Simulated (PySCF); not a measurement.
# Vertical excitation energies

Compound: C3H13GeNSi.
Atom-mapped SMILES: `[CH3:1][CH2:2][CH2:3][N:4]([SiH3:5])[GeH3:6]` (hydrogens: H7, H8, H9 on C1; H10, H11 on C2; H12, H13 on C3; H14, H15, H16 on Si5; H17, H18, H19 on Ge6)

Computed, not measured: PySCF, TDDFT CAM-B3LYP/def2-SVPD, vertical, gas phase, core orbitals frozen in the response. One conformer (not necessarily the lowest) at the PBE0-D3(BJ)/def2-SVP geometry, without solvent, vibrations or thermal averaging. The CAM-B3LYP/def2-SVPD calculation is non-relativistic and has no spin–orbit coupling, an omission that weighs most on germanium. Torsions of this conformer, `[CH3:1][CH2:2][CH2:3][N:4]([SiH3:5])[GeH3:6]`: C1–C2–C3–N4 -179°, C2–C3–N4–Si5 92°.

| state | E (eV) | E (kJ/mol) | λ (nm) | f | \|μ\| (D) | main configurations (H = HOMO, L = LUMO) |
| --- | --- | --- | --- | --- | --- | --- |
| S1 | 5.88 | 567 | 210.8 | 0.0010 | 0.21 | H→L+1 (80%), H→L (13%) |
| S2 | 6.38 | 615 | 194.4 | 0.035 | 1.21 | H→L (72%), H→L+1 (13%), H→L+2 (9%) |
| S3 | 6.53 | 630 | 189.8 | 0.0019 | 0.28 | H→L+2 (58%), H→L+4 (16%), H→L (11%) |
| S4 | 7.09 | 684 | 174.9 | 0.010 | 0.61 | H→L+3 (47%), H→L+5 (27%), H→L+4 (9%) |
| S5 | 7.14 | 689 | 173.7 | 0.0017 | 0.25 | H→L+4 (44%), H→L+6 (20%), H→L+3 (15%) |
| S6 | 7.27 | 701 | 170.5 | 0.0042 | 0.39 | H→L+6 (34%), H→L+5 (29%), H→L+3 (26%) |
| S7 | 7.55 | 728 | 164.3 | 0.022 | 0.88 | H→L+7 (62%), H→L+8 (19%), H→L+6 (9%) |
| S8 | 7.72 | 745 | 160.5 | 0.0035 | 0.35 | H→L+6 (24%), H→L+2 (21%), H→L+5 (20%) |
| S9 | 7.75 | 748 | 159.9 | 0.023 | 0.89 | H→L+8 (67%), H→L+7 (23%) |
| S10 | 8.19 | 790 | 151.4 | 0.078 | 1.59 | H→L+10 (87%) |

Triplets, Tamm–Dancoff:

```
state  E (eV)  λ (nm)  main configurations (H = HOMO, L = LUMO)
   T1    5.54   224.0                               H→L+1 (86%)
   T2    6.16   201.3                                 H→L (84%)
   T3    6.34   195.6                  H→L+2 (52%), H→L+4 (28%)
   T4    6.77   183.2     H→L+4 (37%), H→L+6 (29%), H→L+5 (12%)
```

The lowest singlet lies at 5.88 eV (211 nm, ultraviolet) and is very weak; its leading configuration is HOMO→LUMO+1 (80%). The most intense listed level is S10 at 8.19 eV (151 nm, f = 0.078), 2.31 eV above S1. It is the last of those listed, so stronger ones may follow. Löwdin shares by element: HOMO nitrogen 52%, silicon 9%, carbon 8% or more, germanium 7% (atoms not listed hold the other 24%); LUMO germanium 38%, hydrogen 15% or more, silicon 12% (atoms not listed hold the other 35%). The listed states span 2.31 eV, and the widest gap between neighbours is 0.56 eV (S3 to S4). The oscillator strengths of these states sum to 0.181; summed over the whole spectrum of an exact calculation they would give the number of electrons, 84 (Thomas–Reiche–Kuhn). Weighted by f, the mean energy of these states is 7.57 eV. The vertical ionisation energy (ΔSCF) is 8.54 eV, 0.35 eV above S10. The window holds the lowest 10 singlets.

Without π bonds the low states are Rydberg-like; a valence basis with one diffuse set may place them up to an eV too high.

The TDDFT CAM-B3LYP/def2-SVPD run behind this (19 atoms in its input) took 2 min (wall time) on one thread of Arm Neoverse V1, with a peak memory of 1.4 GiB. The host was shared with other jobs, which can slow a run.
